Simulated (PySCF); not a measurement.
C2H3ClN2Si, SMILES Cl[SiH]1N=CC=N1. Heavy atoms are numbered as in [Cl:1][SiH:2]1[N:3]=[CH:4][CH:5]=[N:6]1. Hydrogens are named by the atom that carries them.

The structure is a stationary point at PBE0-D3(BJ)/def2-SVP. The structure was generated by enumeration, and PubChem lists no compound with its InChIKey, so it may never have been made.

Computed with PBE/def2-TZVP (PySCF).

ESP charges are fitted to the potential on shells at 1.4 to 2.0 van der Waals radii. Atomic charges (e), one atom of each kind:

| atom | ESP fit | meta-Löwdin | Löwdin |
|---|---|---|---|
| Cl1 | -0.10 | -0.25 | 0.28 |
| Si2 (SiH) | 0.53 | 0.94 | -0.10 |
| N3 | -0.50 | -0.44 | 0.03 |
| C4 (CH) | 0.25 | 0.01 | -0.24 |
| H on Si2 | -0.01 | -0.07 | -0.02 |
| H on C4 | 0.04 | 0.12 | 0.13 |

Question: Give the Mayer and Wiberg (Löwdin basis) orders of the bonds. (Estimate from the structure and the level; the computed values follow.)

Answer: 
```json
[
 {"bond": "Cl1–Si2", "Mayer": "1.21", "Wiberg": "1.88"},
 {"bond": "Si2–N3", "Mayer": "1.04", "Wiberg": "1.19"},
 {"bond": "N3–C4", "Mayer": "1.96", "Wiberg": "2.31"},
 {"bond": "C4–C5", "Mayer": "0.96", "Wiberg": "1.19"},
 {"bond": "Si2–N6", "Mayer": "1.04", "Wiberg": "1.19"},
 {"bond": "C5–N6", "Mayer": "1.96", "Wiberg": "2.31"}
]
```
